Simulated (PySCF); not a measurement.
Compound: (Me2Al-mu-NHMe)2, C6H20Al2N2.
Structure used (PBE0-D3(BJ)/def2-SVP), in Å, numbered top down from 1:
```xyz
30
C6H20Al2N2 angstrom
Al    -0.107    0.635    1.283
C     -1.602    1.909    1.155
C      0.961    0.380    2.918
N      1.103    0.842   -0.265
C      1.014    2.056   -1.080
Al     0.486   -0.873   -1.033
C     -0.635   -0.542   -2.616
C      1.959   -2.179   -1.000
N     -0.645   -1.126    0.567
C     -2.071   -1.414    0.394
H     -2.084    1.906    0.163
H     -2.391    1.687    1.894
H     -1.274    2.945    1.348
H      1.751   -0.382    2.792
H      0.342    0.058    3.773
H      1.466    1.310    3.233
H      2.067    0.731    0.055
H      1.288    2.959   -0.511
H     -0.017    2.193   -1.433
H      1.661    2.006   -1.972
H     -1.412    0.222   -2.440
H     -0.036   -0.193   -3.475
H     -1.156   -1.456   -2.948
H      2.736   -1.950   -1.750
H      1.604   -3.201   -1.220
H      2.465   -2.222   -0.019
H     -0.232   -1.856    1.151
H     -2.241   -2.376   -0.117
H     -2.537   -0.631   -0.219
H     -2.609   -1.440    1.357
```

Probes without a nucleus sit at each ring's centroid and 1 Å off its mean plane on both sides; NICS is minus the shielding there, NICSzz its component along the normal. Level: GIAO B3LYP/pcSseg-1 (pcSseg-2 on Al) (PySCF, non-relativistic, gas phase) on the PBE0-D3(BJ)/def2-SVP geometry, one conformer.

Ring bond lengths (Å): Al1–N4 1.976, N4–Al6 1.977, Al6–N9 1.975, N9–Al1 1.976.

Problem. Give the NICS values of each ring in ppm.

Solution. 
```tsv
ring	type	NICS(0)	NICS(1), two faces	NICS(1)zz, two faces	rms pucker (Å)	centre to ring atoms, mean (Å)
Al1–N4–Al6–N9	4-membered ring with 2 Al and 2 N	-5.0	-2.6 / -1.5	-0.3 / 1.4	0.03	1.40
```

Problem. What do they say, and how far can they be read as aromaticity?

Solution. 
- Al1–N4–Al6–N9: mean NICS(1)zz 0.5 ppm, near zero. Al1, N4, Al6, N9 have four or more neighbours, so the value isn't read as a sign of a π ring current.

Problem. What is the mean of the two in-plane components of NICS at the first NICS(1) probe listed for ring Al1–N4–Al6–N9, 1 Å off the ring?

Solution. The isotropic value is a third of the trace: (3 × -2.6 − (-0.3))/2 = -3.8 ppm.

Problem. Give the inner angles of the rings.

Solution. 
- Al1–N4–Al6–N9: Al1 88.6°, N4 91.3°, Al6 88.6°, N9 91.3°; sum 359.8° against 360° for a flat convex ring.

Problem. How do the values depend on the level or the medium?

Solution. 
```json
{"level": "B3LYP/pcSseg-1 (pcSseg-2 on Al), gas", "NICS(0), Al1–N4–Al6–N9": "-5.0", "mean NICS(1)zz, Al1–N4–Al6–N9": "0.5"}
{"level": "PBE/pcSseg-1 (pcSseg-2 on Al), gas", "NICS(0), Al1–N4–Al6–N9": "-5.2", "mean NICS(1)zz, Al1–N4–Al6–N9": "0.5"}
{"level": "PBE0/pcSseg-1 (pcSseg-2 on Al), gas", "NICS(0), Al1–N4–Al6–N9": "-5.3", "mean NICS(1)zz, Al1–N4–Al6–N9": "0.5"}
```

The geometry is the same throughout.

On 2 threads, AMD EPYC 7R43 (x86_64), shared host with 256 logical CPUs at a one-minute load of 105, this took 65 s wall, 2.6 min CPU and 2.4 GiB of memory at its peak. This is the whole shielding run at B3LYP/pcSseg-1 (pcSseg-2 on Al), SCF included.
